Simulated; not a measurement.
A geometry optimisation was started from the structure below. [H9Si4]+ (intended: bonds 9 H–Si, 3 Si–Si), bond Si4-H11 stretched by 1.4 A.

```xyz
13

Si     2.9880     1.2364     0.2954
Si     0.7881     0.9175    -0.4777
Si    -0.3893    -1.0779     0.0944
Si    -2.7027    -0.9487    -0.2779
H      3.9321     0.1373     0.5330
H      3.8142     2.3882     0.7081
H      0.1956     2.1806     0.0182
H      1.0430     1.1754    -1.9106
H      0.3693    -2.0988    -0.6477
H      0.0531    -1.2666     1.4885
H     -4.0093    -0.8044     2.2619
H     -2.9438     0.2779    -1.0469
H     -3.1384    -2.1164    -1.0381
```
Charge +1, spin multiplicity 1.

The numbers are results of B3LYP (VWN5)/def2-TZVP, restricted, not measurements.

After 45 energy evaluations the energy has fallen by 447.4 kJ/mol and it rearranges. Against the start: Newly counted as bonds: Si1–H10 (4.04 → 1.67 Å), Si4–H11 (2.86 → 1.48 Å). The end point (C1): minimum.

Final geometry:
```xyz
13

Si     1.9186     0.4234     0.7446
Si     0.8654     1.5322    -1.0120
Si    -0.1955    -0.5336    -0.6643
Si    -2.3063    -0.8974     0.3655
H      3.1328    -0.3813     0.5273
H      1.6133     0.7818     2.1407
H      0.0971     2.7150    -0.5932
H      1.6502     1.6303    -2.2521
H      0.4088    -1.5978    -1.4966
H      0.8112    -0.8272     0.6555
H     -2.4418     0.1583     1.3874
H     -3.2740    -0.7467    -0.7390
H     -2.2799    -2.2565     0.9367
```

Bonds are judged by distance (1.2 times the sum of covalent radii, 1.32 for bridging hydrogen, 1.5 where pieces are held stiffly; atoms across a flat four-ring of two O, N, S or halogen bridges, and doubly bridged s-block atoms, are not joined).
